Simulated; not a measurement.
Reactions of `[CH3][AlH][N]([SiH3])[SiH3]`.

Isolated molecules relaxed with PBE0-D4/def2-TZVP; ΔE leaves out vibrations. CBS: MP2 limit from def2 TZ/QZ plus the TZ coupled-cluster correction, frozen cores. This one scheme is used for every species, atoms too. No spin–orbit coupling; open shells (•) take unrestricted orbitals. Spin–orbit coupling would lower the free atoms: a little for Al, C, Si. Bonds to Br, Se are less sure, by a few kJ/mol each and by 10 to 20 or more in all where they break to atoms, as the def2 sets lack core-valence functions. Scalar relativity is left out up to krypton. One conformer a species, not always the lowest.

Question: Order these by ΔE at CCSD(T)/CBS, lowest first. (Estimate.)
A. `[CH3][AlH][N]([SiH3])[SiH3]` + `N=C=O` → `[CH3][AlH][N]=C=O` + `[SiH3]N[SiH3]`
B. `[CH3][AlH][N]([SiH3])[SiH3]` + HBr → `[CH3][AlH][Br]` + `[SiH3]N[SiH3]`
C. `[CH3][AlH][N]([SiH3])[SiH3]` → Al• + C• + 10 H• + N• + 2 Si•
D. `[CH3][AlH][N]([SiH3])[SiH3]` + `N=CO` → `[CH3][AlH][C](=N)O` + `[SiH3]N[SiH3]`
E. `[CH3][AlH][N]([SiH3])[SiH3]` + NH₃ → `[NH2][AlH][N]([SiH3])[SiH3]` + CH₄
F. `[CH3][AlH][N]([SiH3])[SiH3]` → `[AlH2][N]([SiH3])[SiH3]` + `[CH2]` (triplet)
G. `[CH3][AlH][N]([SiH3])[SiH3]` + `CC[SeH]` → `CC[Se]C` + `[AlH2][N]([SiH3])[SiH3]`
H. `[CH3][AlH][N]([SiH3])[SiH3]` + HCl → `[SiH3][N]([SiH3])[AlH][Cl]` + CH₄

Answer: H (-173.6 kJ/mol), E (-97.8 kJ/mol), B (-62.8 kJ/mol), A (-42.5 kJ/mol), G (+47.2 kJ/mol), D (+112.2 kJ/mol), F (+482.2 kJ/mol), C (+4919.8 kJ/mol).

Largest T1 diagnostic: 0.018, for Al•.

Wall times of runs on species here (2 to 15 atoms): PBE0-D4/def2-TZVP relaxation (17 runs), 0.65 to 82 s each on 2 to 4 threads, plus one NVIDIA H100 GPU for 2 of the runs; PBE0-D4/def2-TZVP vibrational analysis (14 runs), 1.5 s to 2.8 min each on 2 to 4 threads, plus one NVIDIA H100 GPU for one of the runs. They ran on various AMD EPYC, Arm Neoverse and Intel Xeon processors (where recorded). Some hosts and some GPUs were shared with other jobs. The program was a development build.
